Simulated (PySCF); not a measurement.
AlF$_{3}$, charge +1, doublet, geometry from GFN2-xTB (such geometries of metal compounds can be far from the true shape) (a state made from the parent by changing its charge; the spin is typed, not shown lowest); PySCF with PBE0/cc-pVDZ, IEF-PCM(2-propanol).

Input for PySCF:
```python
from pyscf import gto, scf, dft, solvent

mol = gto.M(
    atom='''
Al   -0.000000    0.000000    0.000000
F    -1.392091   -0.892580    0.057210
F    -0.021238    1.525808   -0.639802
F     1.413328   -0.633228    0.582592
''',
    basis='cc-pvdz',
    charge=1,
    spin=1,
    verbose=3,
)

mf = dft.UKS(mol)
mf.xc = 'pbe0'
mf = mf.PCM()
mf.with_solvent.method = 'IEF-PCM'
mf.with_solvent.eps = 19.264
mf.kernel()
mf.analyze()
```

Problem. What does PySCF print? Leave out banner, timings and long lists.

Solution. 
```
WARN: PCM is an experimental feature. It is still in testing.
Features and APIs may be changed in the future.

converged SCF energy = -541.359264525821  <S^2> = 0.75854642  2S+1 = 2.0085282
**** MO energy ****
                             alpha | beta                alpha | beta
MO #1   energy= -56.3949618616383  | -56.3951940151171  occ= 1 | 1
MO #2   energy= -24.9242028725305  | -24.9123460932335  occ= 1 | 1
MO #3   energy= -24.9241682178672  | -24.9123165465116  occ= 1 | 1
MO #4   energy= -24.924092749425   | -24.9122522072992  occ= 1 | 1
MO #5   energy= -4.40161221194786  | -4.40202059443413  occ= 1 | 1
MO #6   energy= -2.93300839503267  | -2.93331872090833  occ= 1 | 1
MO #7   energy= -2.93167467841424  | -2.93218222695727  occ= 1 | 1
MO #8   energy= -2.93167343034964  | -2.93218102320767  occ= 1 | 1
MO #9   energy= -1.3498511155682   | -1.31828450733402  occ= 1 | 1
MO #10  energy= -1.33929480093819  | -1.30608580186894  occ= 1 | 1
MO #11  energy= -1.33923909259091  | -1.3060567402482   occ= 1 | 1
MO #12  energy= -0.642621594474373 | -0.632601962472259 occ= 1 | 1
MO #13  energy= -0.61060310322344  | -0.58797309211024  occ= 1 | 1
MO #14  energy= -0.61058284960827  | -0.587934528105466 occ= 1 | 1
MO #15  energy= -0.587476825534153 | -0.561200919496166 occ= 1 | 1
MO #16  energy= -0.587476064799002 | -0.545048056701469 occ= 1 | 1
MO #17  energy= -0.578385703719072 | -0.545019412409271 occ= 1 | 1
MO #18  energy= -0.571988709604316 | -0.504787707537592 occ= 1 | 1
MO #19  energy= -0.55694322024568  | -0.504778342750731 occ= 1 | 1
MO #20  energy= -0.556905515187758 | -0.43013374439422  occ= 1 | 0
MO #21  energy= -0.107804661233995 | -0.106192850207888 occ= 0 | 0
MO #22  energy= -0.042373665584543 | -0.0425424912796246 occ= 0 | 0
MO #23  energy= 0.0500212613904578 | 0.0569639674822653 occ= 0 | 0
MO #24  energy= 0.0500441679354648 | 0.0569873463086796 occ= 0 | 0
MO #25  energy= 0.189201642216829  | 0.187354576409414  occ= 0 | 0
MO #26  energy= 0.191495284644452  | 0.191748279384365  occ= 0 | 0
MO #27  energy= 0.240454099868064  | 0.241947066746489  occ= 0 | 0
MO #28  energy= 0.240465273826982  | 0.241957224303005  occ= 0 | 0

To work with the spin densities directly, `use mulliken_meta_spin()` only printing them here.

 ** Mulliken spin pop alpha/beta on meta-lowdin orthogonal AOs **
 ** Mulliken Spin Density (per atom)  **
spin density of  0 Al =     -0.07270
spin density of  1 F =      0.35763
spin density of  2 F =      0.35776
spin density of  3 F =      0.35731
 ** Mulliken pop alpha/beta on meta-lowdin orthogonal AOs **
 ** Mulliken atomic charges   ( Nelec_alpha | Nelec_beta ) **
charge of  0Al =      1.67058  (     5.62836      5.70106 )
charge of  1F =     -0.22349  (     4.79056      4.43293 )
charge of  2F =     -0.22339  (     4.79058      4.43281 )
charge of  3F =     -0.22370  (     4.79050      4.43320 )

WARN: System has nonzero charge 1; the dipole moment is origin-dependent.
Location of origin: [0. 0. 0.]

Dipole moment(X, Y, Z, Debye): -0.00165,  0.00137, -0.00109
```
